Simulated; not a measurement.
A set of 12 reactions (hydrogenolysis), with CCSD(T)/CBS values in kJ/mol:

```json
{"reaction": "`BC#C[O][AlH2]` + H₂ → `BC#C` + `[OH][AlH2]`", "ΔE": "-90.2"}
{"reaction": "`C[CH](F)[ZnH]` + H₂ → `F[CH2][ZnH]` + CH₄", "ΔE": "-58.9"}
{"reaction": "`BS[SiH2]BC` + H₂ → `CB[SiH3]` + `BS`", "ΔE": "35.3"}
{"reaction": "`[SiH3][CH2][SnH2][SH]` + H₂ → `[SH][SnH3]` + `C[SiH3]`", "ΔE": "-18.6"}
{"reaction": "`NB(N)Br` + H₂ → `NBBr` + NH₃", "ΔE": "63.9"}
{"reaction": "`F[C@@H]1CC[C@H]1F` + H₂ → `FC1CCC1` + H–F", "ΔE": "-90.6"}
{"reaction": "`O=CB[SiH2]F` + H₂ → `B[SiH2]F` + `C=O`", "ΔE": "-13.2"}
{"reaction": "`BCC=C=NC` + H₂ → `C=C=NC` + `BC`", "ΔE": "-65.5"}
{"reaction": "`[F][Sn]([F])([F])[GeH3]` + H₂ → `[F][SnH]([F])[F]` + GeH₄", "ΔE": "49.0"}
{"reaction": "`[CH3][GaH][CH]=O` + H₂ → `O=[CH][GaH2]` + CH₄", "ΔE": "-27.8"}
{"reaction": "`FCC([SiH3])Cl` + H₂ → `FCC[SiH3]` + HCl", "ΔE": "-86.7"}
{"reaction": "`C=CCC(F)Cl` + H₂ → `C=CCCF` + HCl", "ΔE": "-69.4"}
```

Isolated molecules relaxed with PBE0-D4/def2-TZVP; ΔE leaves out vibrations. CCSD(T)/CBS is the MP2 limit (def2-TZVPP, def2-QZVPP) plus CCSD(T) − MP2 in def2-TZVPP, frozen cores. This one scheme is used for every species. Functionals use def2-TZVPP. B3LYP here is the variant with VWN-RPA as its local correlation; programs differ in this. def2 core potentials past Kr. For Br, Ga, Ge, Sn outer-core shells are correlated without core-valence functions, which leaves a few kJ/mol of doubt a bond. Scalar relativity is left out up to krypton. One conformer a species, not always the lowest. Close contacts that the SMILES don't draw, and that count in the energies: B···O 1.95 Å in `O=CB[SiH2]F`.

Task: Give the mean, mean absolute and largest difference (level minus CCSD(T)/CBS, kJ/mol) for: B3LYP-D4, B2PLYP, PBE, r2SCAN, PBE0, B3LYP, HF/def2-TZVPP, MP2/def2-TZVPP, SCS-MP2/def2-TZVPP, CCSD/def2-TZVPP, CCSD(T)/def2-TZVPP, HF/def2-QZVPP, HF/CBS(def2), MP2/CBS(def2). (Estimate.)

Result: The calculation gave: 
```tsv
level	mean	mean absolute	largest
B3LYP-D4	1.0	5.9	18.7
B2PLYP	-4.4	6.9	-17.2
PBE	1.8	8.7	24.8
r2SCAN	3.2	7.7	21.3
PBE0	-3.6	8.2	-21.2
B3LYP	-8.0	11.9	-28.7
HF/def2-TZVPP	-24.1	25.0	-54.5
MP2/def2-TZVPP	2.7	3.3	5.7
SCS-MP2/def2-TZVPP	-2.7	3.1	-8.6
CCSD/def2-TZVPP	-8.1	8.3	-14.2
CCSD(T)/def2-TZVPP	-2.8	3.7	-9.8
HF/def2-QZVPP	-24.2	25.1	-54.8
HF/CBS(def2)	-24.2	25.1	-54.8
MP2/CBS(def2)	5.4	6.5	11.8
```

The largest T1 diagnostic in the set is 0.019, for `O=CB[SiH2]F` (customary mark 0.02).

CCSD(T)/CBS is a level of theory with its own doubt, and the functionals carry their triple-zeta basis error, so these figures describe this set and don't rank the functionals.

Wall-clock times of runs on species here (2 to 14 atoms): PBE0-D4/def2-TZVPP single point (35 runs), 0.05 to 6.5 s each on 2 to 4 threads; B3LYP-D4/def2-TZVPP single point (35 runs), 0.1 to 11 s each on 2 to 4 threads; CCSD(T)/def2-QZVPP single point (11 runs), 0.15 to 33 s each on 2 threads, plus one NVIDIA H100 GPU for 2 of the runs; MP2/def2-QZVPP single point (21 runs), 4.4 s to 19 min each on 2 to 4 threads; CCSD(T)/def2-TZVPP single point (33 runs), 0.1 s to 15 min each on 2 to 4 threads, plus one NVIDIA H100 GPU for one of the runs; PBE0-D4/def2-TZVP vibrational analysis (29 runs), 0.15 s to 4 min each on 2 to 4 threads. They ran on various AMD EPYC, Arm Neoverse and Intel Xeon processors (where recorded). Some hosts and some GPUs were shared with other jobs. The program was a development build.
